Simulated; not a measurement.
Species: As27+. Configuration: [He] 2s2 2p2.

All-electron calculation, scalar-relativistic Kohn-Sham, MS2 meta-GGA, spin-polarised, spherical densities, finite nucleus; open shells are filled with parallel spins first; meta-GGA in the generalised Kohn-Sham scheme; Fermi nuclear charge, rms radius 4.0968 fm. Program: a radial shooting solver on a logarithmic mesh with Libxc functionals.

Energy parts (hartree):
total: -1550.75471
kinetic: 1590.51014
electron-nucleus: -3244.24869
Hartree: 138.93576
exchange-correlation: -35.95192

Orbitals (lengths in bohr, moments of r in powers of bohr; r(max) is where P^2 peaks):
orbital  occ.  eigenvalue (hartree)   r(max)  <1/r>
1s up       1             -497.2994  0.02970  33.56
1s down     1             -496.6673  0.02968  33.59
2s up       1             -110.1818   0.1634  7.904
2s down     1             -108.9496   0.1641  7.843
2p up       2             -105.2138   0.1295  7.709
2p down     0             -103.8606   0.1299  7.673
3s up       0             -45.54949   0.4290  3.303
3s down     0             -45.43068   0.4294  3.315
3p up       0             -43.98963   0.4069  3.245
3p down     0             -43.88142   0.4071  3.257

The highest occupied level is 2p up at -2863.0 eV. Spin moment in Bohr magnetons: 2. The density falls to 0.001 e/bohr^3 at r = 0.63 bohr. The electron density at the nucleus is 3.606e+04 e/bohr^3 (large components only). For comparison, the ionisation energy in NIST's Atomic Spectra Database is 2938 eV (semi-empirical). In exact Kohn-Sham theory the highest level is minus the ionisation energy, but local and semilocal functionals leave it too shallow, through self-interaction and a potential that decays too fast; potentials with the right tail come closer. Summed over all electrons, <r^2> = 0.1553 bohr^2, which gives a Langevin (diamagnetic) susceptibility term of -0.123 x 10^-6 cm^3/mol.

The calculation behind this took 0.06 s (wall time) on one thread (processor not recorded).
